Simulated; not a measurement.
Fe IV, configuration [Ne] 3s1.75 3p6 3d5 4p0.25 (fractional occupations, a model configuration). Method: scalar-relativistic Kohn-Sham, exchange-only r2SCAN, spin-unpolarised, spherical densities, finite nucleus; meta-GGA in the generalised Kohn-Sham scheme; Fermi nuclear charge, rms radius 3.7377 fm; computed with a radial shooting solver on a logarithmic mesh with Libxc functionals.

Unscreened Slater integrals over Kohn-Sham orbitals (hartree).

integral      value
F0(4p,4p)   0.33948
F2(4p,4p)   0.18254
F0(4p,3d)   0.43101
F2(4p,3d)   0.10419
G1(4p,3d)  0.041120
G3(4p,3d)  0.036214
F0(4p,3p)   0.43723
F2(4p,3p)  0.090141
G0(4p,3p)  0.022825
G2(4p,3p)  0.026685
F0(4p,3s)   0.43897
G1(4p,3s)  0.026577
F0(3d,3d)   0.94524
F2(3d,3d)   0.44392
F4(3d,3d)   0.27752
F0(3d,3p)    1.0021
F2(3d,3p)   0.47926
G1(3d,3p)   0.59268
G3(3d,3p)   0.36139
F0(3d,3s)    1.0235
G2(3d,3s)   0.45273
F0(3p,3p)    1.0734
F2(3p,3p)   0.53977
F0(3p,3s)    1.0972
G1(3p,3s)   0.72943
F0(3s,3s)    1.1233

Derived for the open shells (J is the average intra-shell exchange parameter used in DFT+U). 3d: Racah B = F2/49 - 5 F4/441 = 0.005913 hartree, C = 35 F4/441 = 0.02203 hartree, C/B = 3.72, F4/F2 = 0.625, J = (F2 + F4)/14 = 0.05153 hartree. 4p: J = F2/5 = 0.03651 hartree.

Time and hardware: the run behind this needed 0.07 s of wall time on one thread (processor not recorded).
